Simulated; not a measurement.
`C[Te]C(C)=S` + `CCN` → `CC[Te]C` + `CC(N)=S`  (formal exchange of groups at a Te–C bond)

Isolated molecules relaxed with PBE0-D4/def2-TZVP; ΔE leaves out vibrations. CCSD(T)/CBS adds triple-zeta CCSD(T) − MP2 to the extrapolated MP2 energy (def2 sets, frozen cores). Functionals use def2-TZVPP. B3LYP here is the variant with VWN-RPA as its local correlation; programs differ in this. HSE06 is defined as in plane-wave codes. Elements past krypton have def2 core potentials. For Te outer-core shells are correlated without core-valence functions, which leaves a few kJ/mol of doubt a bond. Each species was taken in one conformer, which may not be the lowest.

| level | ΔE (kJ/mol) | difference from CCSD(T)/CBS |
| --- | --- | --- |
| LDA (SPW92) | -53.5 | -0.7 |
| PBE-D4 | -50.3 | 2.5 |
| revPBE-D4 | -49.6 | 3.2 |
| BLYP-D4 | -49.1 | 3.7 |
| r2SCAN-D4 | -56.6 | -3.8 |
| B97M-V | -55.9 | -3.1 |
| PBE0-D4 | -60.3 | -7.5 |
| B3LYP-D4 | -57.6 | -4.8 |
| r2SCANh-D4 | -59.7 | -6.9 |
| r2SCAN0-D4 | -64.0 | -11.2 |
| HSE06-D4 | -59.4 | -6.6 |
| BHLYP-D4 | -66.2 | -13.4 |
| CAM-B3LYP-D4 | -67.0 | -14.2 |
| ωB97X-V | -68.5 | -15.7 |
| B2PLYP | -57.1 | -4.3 |
| PBE-QIDH | -60.7 | -7.9 |
| PBE | -52.8 | 0.0 |
| revPBE | -53.7 | -0.9 |
| r2SCAN | -57.1 | -4.3 |
| PBE0 | -62.5 | -9.7 |
| B3LYP | -61.9 | -9.1 |
| r2SCANh | -60.3 | -7.5 |
| r2SCAN0 | -64.7 | -11.9 |
| BHLYP | -71.2 | -18.4 |
| CAM-B3LYP | -69.6 | -16.8 |
| LC-ωPBE | -74.7 | -21.9 |
| HF/def2-SVP | -86.2 | -33.4 |
| MP2/def2-SVP | -54.5 | -1.7 |
| CCSD/def2-SVP | -59.1 | -6.3 |
| CCSD(T)/def2-SVP | -53.7 | -0.9 |
| HF/def2-TZVPP | -85.5 | -32.7 |
| MP2/def2-TZVPP | -49.9 | 2.9 |
| SCS-MP2/def2-TZVPP | -53.5 | -0.7 |
| CCSD(T)/def2-TZVPP | -52.5 | 0.3 |
| HF/def2-QZVPP | -85.4 | -32.6 |
| MP2/def2-QZVPP | -50.1 | 2.7 |
| SCS-MP2/def2-QZVPP | -54.0 | -1.2 |
| HF/CBS(def2) | -85.4 | -32.6 |
| MP2/CBS(def2) | -50.3 | 2.5 |
| CCSD/CBS(def2) | -59.6 | -6.8 |
| CCSD(T)/CBS | -52.8 | 0 |

Largest T1 diagnostic among the species: 0.016.

From PBE to PBE0 (25 % exact exchange), in def2-TZVPP and without D4, ΔE moves by −9.7 kJ/mol. The D4 term adds +4.3 kJ/mol with B3LYP and +2.3 kJ/mol with PBE0; it sums over pairs of atoms, weighted by their polarisabilities, and B3LYP, whose exchange is more repulsive, gets the larger term. In def2-TZVPP, CCSD(T) changes the Hartree–Fock value by +33.0 kJ/mol (the triples alone add +6.8 kJ/mol) and MP2 changes it by +35.6 kJ/mol.

CCSD(T)/CBS has its own doubt, a few kJ/mol and more with outer-core shells, so smaller differences from it don't rank the levels.

Wall-clock times of runs on species here (9 to 12 atoms): revPBE-D4/def2-TZVPP single point (4 runs), 0.9 to 2.8 s each; PBE0-D4/def2-TZVPP single point (4 runs), 1.2 to 4.5 s each; B3LYP-D4/def2-TZVPP single point (4 runs), 1.6 to 7 s each; CCSD(T)/def2-SVP single point (4 runs), 1.2 to 14 s each; MP2/def2-QZVPP single point (4 runs), 8.5 to 38 s each; CCSD(T)/def2-TZVPP single point (4 runs), 19 s to 6.6 min each. They ran on 2 to 4 threads of Arm Neoverse V1 or Arm Neoverse V2 (where recorded). Some hosts were shared, so the times are rough. The program was a development build.
